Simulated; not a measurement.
The dubnium ion Db6+, 99 electrons, occupied as [Rn] 5f13 (the NIST ground configuration). All-electron calculation, scalar-relativistic Kohn-Sham, PBE, spin-polarised, spherical densities, point nucleus; open shells are filled with parallel spins first (spin-orbit coupling, left out, can overturn this in heavy ions). Program: a radial shooting solver on a logarithmic mesh with Libxc functionals.

Unscreened Slater integrals over Kohn-Sham orbitals (hartree). They are taken over the spin-up orbitals.

integral,value
"F0(5f,5f)",1.0444
"F2(5f,5f)",0.52871
"F4(5f,5f)",0.34986
"F6(5f,5f)",0.25878
"F0(5f,6p)",0.77917
"F2(5f,6p)",0.32869
"G2(5f,6p)",0.17981
"G4(5f,6p)",0.13948
"F0(5f,6s)",0.90331
"G3(5f,6s)",0.25773
"F0(6p,6p)",0.67473
"F2(6p,6p)",0.37268
"F0(6p,6s)",0.73548
"G1(6p,6s)",0.44566
"F0(6s,6s)",0.82759

Derived for the open shells (J is the average intra-shell exchange parameter used in DFT+U). 5f: F4/F2 = 0.662, F6/F2 = 0.489, J = (286 F2 + 195 F4 + 250 F6)/6435 = 0.04415 hartree.

The run behind this took 0.29 s of wall time on one thread (processor not recorded).
